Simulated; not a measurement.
`[SiH3][AsH2]` + `[OH][SnH3]` → `[SiH3][O][SnH3]` + `[AsH3]` at 700 K and 1 bar (cleavage of the Si–As bond).

Calculated with an electronic-structure code (gas phase, PBE0-D4/def2-TZVP geometries, no zero-point term in ΔE). CCSD(T)/CBS is the MP2 limit (def2-TZVPP, def2-QZVPP) plus CCSD(T) − MP2 in def2-TZVPP, frozen cores. def2 core potentials past Kr. For As, Sn outer-core shells are correlated without core-valence functions, which leaves a few kJ/mol of doubt a bond. Scalar relativity is left out up to krypton.

| species | CCSD(T)/CBS energy (Eh) | H − E (kJ/mol) | S (J/(mol·K)) |
| --- | --- | --- | --- |
| `[SiH3][AsH2]` | -2527.08228 | 159.2 | 372.9 |
| `[OH][SnH3]` | -291.59405 | 135.8 | 359.4 |
| `[SiH3][O][SnH3]` | -581.91447 | 201.4 | 473.9 |
| `[AsH3]` | -2236.79077 | 87.1 | 262.7 |

H − E and S are ideal-gas, rigid-rotor, harmonic terms from PBE0-D4/def2-TZVP. 1 Eh = 2625.50 kJ/mol, R = 8.31446 J/(mol·K).

Question: By hand: ΔE, ΔH, ΔS and ΔG.

Answer: ΔE = (-581.91447) + (-2236.79077) − (-2527.08228) − (-291.59405) = -0.02891 Eh = -75.9 kJ/mol. Δ(H − E) = 201.4 + 87.1 − 159.2 − 135.8 = -6.5, so ΔH = -82.4 kJ/mol. ΔS = 473.9 + 262.7 − 372.9 − 359.4 = 4.3 J/(mol·K). ΔG = -82.4 − 700 × (4.3)/1000 = -85.4 kJ/mol.

Question: By hand: the equilibrium constant, and the temperature at which ΔG would vanish if ΔH and ΔS stayed fixed.

Answer: log₁₀ K = −ΔG/(RT ln 10) = 6.4. ΔH and −TΔS have one sign here, so there is no such temperature. One of them is within its doubt of zero, so this could turn.

The number of gas molecules stays the same, so ΔS is small and ΔH decides. A doubt of 5 kJ/mol in ΔE shifts log₁₀ K by 0.4 here. Modes under 60 cm⁻¹, often nearly free rotors, make the harmonic entropy too high. These are equilibria of isolated gas molecules and say nothing of rates. Largest T1 diagnostic: 0.014 (customary marks: 0.02 for closed shells, 0.045 for open ones).

Wall-clock times of runs on species here (4 to 9 atoms): PBE0-D4/def2-TZVPP single point (4 runs), 0.35 to 2.7 s each; PBE0-D4/def2-TZVP relaxation (4 runs), 1.4 to 27 s each; MP2/def2-QZVPP single point (2 runs), 6.5 to 16 s each; CCSD(T)/def2-TZVPP single point (4 runs), 0.95 to 68 s each; PBE0-D4/def2-TZVP vibrational analysis (4 runs), 4.7 s to 1.7 min each; CCSD(T)/def2-QZVPP single point (2 runs), 1.9 to 2.5 min each. They ran on 2 to 4 threads of Arm Neoverse V1 (where recorded). Some hosts were shared with other jobs. The program was a development build.
